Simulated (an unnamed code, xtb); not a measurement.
Molecule: InI₂, net charge 1, singlet state. It need not be the lowest isomer of its formula. SMILES: [I][In+][I]

Atoms: In1, I2, I3. Bonds: In1-I2, In1-I3.

Optimised bond lengths (Å) and angles (degrees) at several levels: GFN-FF with xtb; GFN2-xTB with xtb; B3LYP-D3(BJ)/def2-TZVP with the unnamed code.

```tsv
coordinate	GFN-FF	GFN2-xTB	B3LYP-D3(BJ)/def2-TZVP
In1-I2	2.792	2.718	2.568
I2-In1-I3	180.0	180.0	180.0
```
